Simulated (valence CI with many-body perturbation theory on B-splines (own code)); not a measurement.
## Energy levels of Db91+

Calculated by relativistic CI+MBPT: four valence electrons over a frozen Dirac-Fock core [Ne], a basis of 11 s, 11 p, 10 d, 8 f, 5 g, 2 h functions for each j, with the one-electron correlation potential Σ1 (screened to all orders), the two-electron term Σ2, the three-electron term Σ3, Breit, model QED; selected single and double excitations, second order for the rest, scaled by the run's own slope (own B-spline code, finite nucleus).

The last digits are not significant, and no measured levels were compared; by estimate large intervals hold to a few tenths of a per cent, small ones and those within an open d or f shell to about a per cent. Among the levels kept, up to 690 cm⁻¹ of a level comes from second order outside the variational space, and about a tenth of that is noise between levels of different J, which matters for small intervals.

Levels 46 to 90 of 175, with energies above the lowest level, (3s^2 3p1/2^2) J=0. "Leading %" is the weight of the configuration and term that name the level; weights of strongly mixed levels are sums over their largest components and can fall short. In the jj column 3d3/2^4 stands for four electrons in 3d with j = 3/2. Lifetimes count E1, E2, E3, M1 and M2 decay at the calculated energies, and are blank where another channel may lead or the interval is too uncertain; long ones can be off by a factor of two.

```csv
No.,Configuration,Term,J,E (eV),Leading %,Second component,Lifetime,Leading jj
46,3s²3p3d,¹P°,1,4982.8,61,28 % 3s²3p3d ³P°,349 fs,3s^2 3p3/2 3d5/2 (99 %)
47,3s²3d²,³P,0,4995.2,34,32 % 3s3p²3d ³P,3.92 fs,3s^2 3d3/2^2 (54 %)
48,3s3p3d²,⁵G°,2,5114.5,33,24 % 3s3p3d² ³F°,293 fs,3s 3p1/2 3d3/2^2 (74 %)
49,3p³3d,³P°,0,5148.1,43,15 % 3p³3d ⁵D°,171 fs,3p1/2^2 3p3/2 3d3/2 (65 %)
50,3s3p3d²,⁵G°,3,5150.7,14,14 % 3s3p3d² ³G°,996 fs,3s 3p1/2 3d3/2^2 (72 %)
51,3s3p3d²,⁵G°,2,5153.7,19,14 % 3p³3d ³D°,34.4 fs,3p1/2^2 3p3/2 3d3/2 (55 %)
52,3p³3d,³D°,1,5161.7,28,22 % 3p³3d ³P°,61.5 fs,3p1/2^2 3p3/2 3d3/2 (80 %)
53,3s3p²3d,⁵D,4,5172.0,45,35 % 3s3p²3d ⁵F,2.53 ps,3s 3p1/2 3p3/2 3d5/2 (99 %)
54,3p³3d,³F°,3,5180.2,19,16 % 3p³3d ³G°,12.7 fs,3p1/2^2 3p3/2 3d3/2 (71 %)
55,3s3p²3d,³P,2,5204.7,34,17 % 3s3p²3d ⁵P,105 fs,3s 3p1/2 3p3/2 3d5/2 (96 %)
56,3s3p²3d,³G,5,5207.0,65,35 % 3s3p²3d ⁵F,17.8 ps,3s 3p1/2 3p3/2 3d5/2 (100 %)
57,3s3p²3d,³F,3,5218.8,37,35 % 3s3p²3d ⁵P,301 fs,3s 3p1/2 3p3/2 3d5/2 (99 %)
58,3s3p3d²,³D°,1,5220.3,33,21 % 3s3p3d² ⁵F°,10.9 fs,3s 3p1/2 3d3/2^2 (98 %)
59,3s3p3d²,³P°,0,5223.9,34,29 % 3s3p3d² ⁵D°,8.53 fs,3s 3p1/2 3d3/2^2 (65 %)
60,3s3p3d²,³P°,1,5233.8,14,10 % 3s3p3d² ⁵D°,8.23 fs,3s 3p1/2 3d3/2^2 (83 %)
61,3s3p²3d,³D,3,5234.9,58,15 % 3s3p²3d ³F,110 fs,3s 3p1/2 3p3/2 3d5/2 (95 %)
62,3s3p3d²,³D°,2,5239.7,15,13 % 3s3p3d² ⁵F°,6.33 fs,3s 3p1/2 3d3/2^2 (81 %)
63,3s3p²3d,³P,1,5240.3,32,28 % 3s3p²3d ³D,275 fs,3s 3p1/2 3p3/2 3d5/2 (99 %)
64,3s3p²3d,³F,4,5242.4,41,31 % 3s3p²3d ¹G,162 fs,3s 3p1/2 3p3/2 3d5/2 (95 %)
65,3s3p²3d,¹D,2,5248.5,34,16 % 3s3p²3d ³P,73.2 fs,3s 3p1/2 3p3/2 3d5/2 (97 %)
66,3s3p²3d,³D,3,5256.0,30,18 % 3s²3d² ³F,25.7 fs,3s 3p1/2 3p3/2 3d5/2 (81 %)
67,3s3p²3d,³F,4,5259.1,48,20 % 3s3p²3d ³G,44.3 fs,3s 3p1/2 3p3/2 3d5/2 (83 %)
68,3s3p²3d,³P,1,5263.5,20,18 % 3s²3d² ³P,55.0 fs,3s 3p1/2 3p3/2 3d5/2 (82 %)
69,3s²3d²,³P,2,5281.5,15,13 % 3s3p²3d ¹D,94.7 fs,3s 3p1/2 3p3/2 3d5/2 (69 %)
70,3s3p²3d,³F,3,5284.1,21,20 % 3s3p²3d ¹F,17.8 fs,3s 3p1/2 3p3/2 3d5/2 (81 %)
71,3s3p²3d,³D,1,5284.9,29,22 % 3s3p²3d ³S,150 fs,3s 3p1/2 3p3/2 3d5/2 (91 %)
72,3s3p²3d,³P,0,5288.6,54,41 % 3s3p²3d ¹S,142 fs,3s 3p1/2 3p3/2 3d5/2 (97 %)
73,3s3p²3d,³D,2,5302.4,33,27 % 3s3p²3d ³P,11.9 fs,3s 3p1/2 3p3/2 3d5/2 (99 %)
74,3s²3d²,³F,3,5337.4,57,13 % 3s3p²3d ³F,7.45 fs,3s^2 3d3/2 3d5/2 (57 %)
75,3s²3d²,¹G,4,5347.1,60,18 % 3s²3d² ³F,8.91 fs,3s^2 3d3/2 3d5/2 (78 %)
76,3s²3d²,³P,2,5350.6,33,16 % 3s²3d² ¹D,7.38 fs,3s^2 3d3/2 3d5/2 (65 %)
77,3s²3d²,³P,1,5357.2,73,10 % 3s3p²3d ³P,7.75 fs,3s^2 3d3/2 3d5/2 (73 %)
78,3p²3d²,³F,2,5495.9,41,20 % 3p²3d² ⁵G,1.89 ps,3p1/2^2 3d3/2^2 (99 %)
79,3p²3d²,³P,0,5538.0,59,24 % 3p²3d² ⁵D,2.01 ps,3p1/2^2 3d3/2^2 (99 %)
80,3s3p3d²,⁵G°,3,5544.6,30,20 % 3s3p3d² ⁵F°,379 fs,3s 3p1/2 3d3/2 3d5/2 (95 %)
81,3s3p3d²,³D°,2,5551.3,23,19 % 3s3p3d² ⁵D°,243 fs,3s 3p1/2 3d3/2 3d5/2 (88 %)
82,3p³3d,³F°,4,5552.7,22,12 % 3s3p3d² ³G°,112 fs,3s 3p1/2 3d3/2 3d5/2 (55 %)
83,3s3p3d²,⁵D°,1,5560.5,36,34 % 3s3p3d² ⁵P°,400 fs,3s 3p1/2 3d3/2 3d5/2 (98 %)
84,3s3p3d²,⁵G°,4,5566.0,26,18 % 3s3p3d² ³G°,151 fs,3s 3p1/2 3d3/2 3d5/2 (68 %)
85,3p³3d,³D°,2,5579.9,20,16 % 3p³3d ³P°,57.1 fs,3p1/2^2 3p3/2 3d5/2 (70 %)
86,3s3p3d²,³G°,3,5591.6,42,16 % 3s3p3d² ³F°,181 fs,3s 3p1/2 3d3/2 3d5/2 (99 %)
87,3s3p3d²,³G°,5,5591.7,33,31 % 3s3p3d² ³H°,498 fs,3s 3p1/2 3d3/2 3d5/2 (100 %)
88,3p³3d,³D°,3,5595.2,19,9 % 3p³3d ¹F°,115 fs,3p1/2^2 3p3/2 3d5/2 (57 %)
89,3s3p3d²,³H°,4,5598.1,46,22 % 3s3p3d² ¹G°,152 fs,3s 3p1/2 3d3/2 3d5/2 (94 %)
90,3s3p3d²,³D°,2,5603.2,25,11 % 3s3p3d² ¹D°,202 fs,3s 3p1/2 3d3/2 3d5/2 (98 %)
```

Run time: the calculation behind this took 2.1 min of wall time on one thread of Arm Neoverse V1. The host was shared with other jobs, which can slow a run.
